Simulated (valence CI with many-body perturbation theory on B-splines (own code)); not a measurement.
Level structure of Rn XVI

Calculated by valence CI with perturbative core correlation (CI+MBPT): three valence electrons over a frozen Dirac-Fock core [Xe] 4f14, radial functions for each j: 9 s, 9 p, 10 d, 8 f, 5 g, 3 h, 1 i, with the one-electron correlation potential Σ1 (screened to all orders), the two-electron term Σ2, the three-electron term Σ3, Breit, model QED; selected single and double excitations, second order for the rest (own B-spline code, finite nucleus).

No measured levels were compared; by estimate terms of the open shell hold to 2 to 4 % of their energy, and close levels can change places. The list stops below the first excitations out of the core. Only levels of the ground parity were solved; by the run's estimate the other parity begins above the list, which can be wrong where configurations are misplaced.

Levels 1 to 19 of 19, with energies above the lowest level, (5d3/2^3) J=3/2. "Leading %" is the weight of the configuration and term that name the level; weights of strongly mixed levels are sums over their largest components and can fall short. In the jj column 3d3/2^4 stands for four electrons in 3d with j = 3/2. Lifetimes count E1, E2, E3, M1 and M2 decay at the calculated energies, and are blank where another channel may lead or the interval is too uncertain; long ones can be off by a factor of two.

| No. | Configuration | Term | J | E (cm⁻¹) | Leading % | Lifetime | Second component | g | Leading jj |
| --- | --- | --- | --- | --- | --- | --- | --- | --- | --- |
| 1 | 5d3 | 4F | 3/2 | 0.0 | 58 |  | 31 % 5d3 2D | 0.639 | 5d3/2^3 (93 %) |
| 2 | 5d3 | 4F | 5/2 | 36060 | 87 | 748 μs | 11 % 5d3 2D | 1.049 | 5d3/2^2 5d5/2 (97 %) |
| 3 | 5d3 | 4P | 3/2 | 46079 | 41 | 852 μs | 30 % 5d3 2P | 1.250 | 5d3/2^2 5d5/2 (95 %) |
| 4 | 5d3 | 4F | 7/2 | 49471 | 48 | 21.2 ms | 41 % 5d3 2G | 1.085 | 5d3/2^2 5d5/2 (89 %) |
| 5 | 5d3 | 2G | 9/2 | 51998 | 43 | 6.85 s | 39 % 5d3 2H | 1.073 | 5d3/2^2 5d5/2 (96 %) |
| 6 | 5d3 | 4P | 1/2 | 52826 | 62 | 2.29 ms | 37 % 5d3 2P | 1.917 | 5d3/2^2 5d5/2 (99 %) |
| 7 | 5d3 | 4P | 5/2 | 79210 | 61 | 2.21 ms | 24 % 5d3 2D | 1.396 | 5d3/2^2 5d5/2 (76 %) |
| 8 | 5d3 | 4F | 7/2 | 86772 | 50 | 334 μs | 46 % 5d3 2G | 1.073 | 5d3/2 5d5/2^2 (93 %) |
| 9 | 5d3 | 4F | 9/2 | 91941 | 54 | 592 μs | 44 % 5d3 2H | 1.140 | 5d3/2 5d5/2^2 (92 %) |
| 10 | 5d3 | 4P | 3/2 | 98897 | 41 | 240 μs | 41 % 5d3 2D | 1.150 | 5d3/2 5d5/2^2 (98 %) |
| 11 | 5d3 | 2P | 1/2 | 102540 | 62 | 402 μs | 37 % 5d3 4P | 1.417 | 5d3/2 5d5/2^2 (99 %) |
| 12 | 5d3 | 2H | 11/2 | 106280 | 100 | 1.29 ms |  | 1.090 | 5d3/2 5d5/2^2 (100 %) |
| 13 | 5d3 | 2D | 5/2 | 108480 | 55 | 566 μs | 22 % 5d3 2F | 1.172 | 5d3/2 5d5/2^2 (76 %) |
| 14 | 5d3 | 2D | 5/2 | 115440 | 42 | 738 μs | 42 % 5d3 2F | 1.105 | 5d3/2 5d5/2^2 (94 %) |
| 15 | 5d3 | 2F | 7/2 | 119070 | 85 | 915 μs | 13 % 5d3 2G | 1.109 | 5d3/2 5d5/2^2 (96 %) |
| 16 | 5d3 | 2D | 3/2 | 140030 | 50 | 304 μs | 40 % 5d3 2P | 1.061 | 5d3/2 5d5/2^2 (65 %) |
| 17 | 5d3 | 2G | 9/2 | 141240 | 55 | 252 μs | 28 % 5d3 4F | 1.137 | 5d5/2^3 (95 %) |
| 18 | 5d3 | 2D | 3/2 | 164470 | 74 | 242 μs | 18 % 5d3 2P | 0.961 | 5d5/2^3 (66 %) |
| 19 | 5d3 | 2D | 5/2 | 177300 | 67 | 153 μs | 21 % 5d3 2F | 1.160 | 5d5/2^3 (89 %) |

The ionisation energy to 5d2 3F_2 of the next ion comes out as 318.32 eV (NIST: 317 ± 3 eV (theoretical)). All 19 levels together are meant to be complete up to 497030 cm⁻¹.

Cost: the run behind this took 1.7 min of wall time on one thread of Arm Neoverse V1. The host was shared, so the time is rough.
